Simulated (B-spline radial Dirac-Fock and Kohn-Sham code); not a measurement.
## Compton profile of No²⁵⁺

System: the No²⁵⁺ ion, configuration 1s2 2s2 2p6 3s2 3p6 3d10 4s2 4p6 4d10 4f14 5s2 5p6 5d9.

Input file task.json (cfg lists n, l and occupation; rrms is the nuclear radius in fm):

```json
{"items": [{
  "Z": 102,
  "q": 25,
  "cfg": [[1, 0, 2], [2, 0, 2], [2, 1, 6], [3, 0, 2], [3, 1, 6], [3, 2, 10], [4, 0, 2], [4, 1, 6], [4, 2, 10], [4, 3, 14], [5, 0, 2], [5, 1, 6], [5, 2, 9]],
  "A": 259,
  "rrms": 5.8989,
  "do": ["scatter"],
  "s": [0.0, 0.05, 0.06, 0.07, 0.09, 0.11, 0.14, 0.17, 0.21, 0.27, 0.33, 0.41, 0.52, 0.64, 0.8, 1.0, 1.25, 1.56, 1.94, 2.43, 3.03, 3.78, 4.71],
  "pz": [0, 0.1, 0.2, 0.3, 0.4, 0.5, 0.6, 0.8, 1.0, 1.2, 1.4, 1.6, 1.8, 2.0, 2.5, 3.0, 4.0, 5.0, 7.0, 10.0, 15.0, 20.0, 30.0, 40.0, 60.0, 100.0],
  "hv_scatter": [1000, 5000, 17479.3, 20000, 30000, 200000, 500000, 1000000]
}]}
```

Command: `python xray_run.py task.json out`

Calculated with a B-spline atomic structure program, using the impulse approximation on relativistic Hartree-Fock (Dirac-Fock) wave functions, averaged over the configuration. pz is in atomic units of momentum; subshell profiles are per electron, for a selection of subshells; open shells are spread over both j values by their weights.

```tsv
pz	J total	J 2s1/2	J 3p1/2	J 5d5/2
2	3.951	0.0225	0.0288	0.101
2.5	3.727	0.0224	0.0288	0.0956
3	3.457	0.0222	0.0288	0.0860
4	2.873	0.0219	0.0286	0.0577
5	2.383	0.0215	0.0283	0.0302
7	1.802	0.0204	0.0271	0.00795
10	1.224	0.0183	0.0234	0.00631
15	0.6244	0.0140	0.0144	0.00138
20	0.3636	0.00986	0.00672	0.000546
30	0.1517	0.00389	0.00133	0.000368
40	0.07479	0.00135	0.00101	0.000125
60	0.02511	0.000525	0.000676	1.18e-05
100	0.006316	0.000394	0.000134	< 1e-6
```

Q: What is the peak value J(0), and which subshell contributes most to it?

A: J(0) = 4.311. The 5d5/2 subshell gives the largest part, 13 %.

Mean momentum ⟨p⟩ by subshell (a.u.): 1s1/2 138, 2s1/2 48.9, 2p1/2 62.8, 2p3/2 46.7, 3s1/2 23.7, 3p1/2 28.1, 3p3/2 23.3, 3d3/2 28.0, 3d5/2 26.7, 4s1/2 12.8, 4p1/2 14.4, 4p3/2 12.5, 4d3/2 14.1, 4d5/2 13.6, 4f5/2 15.1, 4f7/2 14.9, 5s1/2 6.98, 5p1/2 7.59, 5p3/2 6.81, 5d3/2 7.31, 5d5/2 7.10.
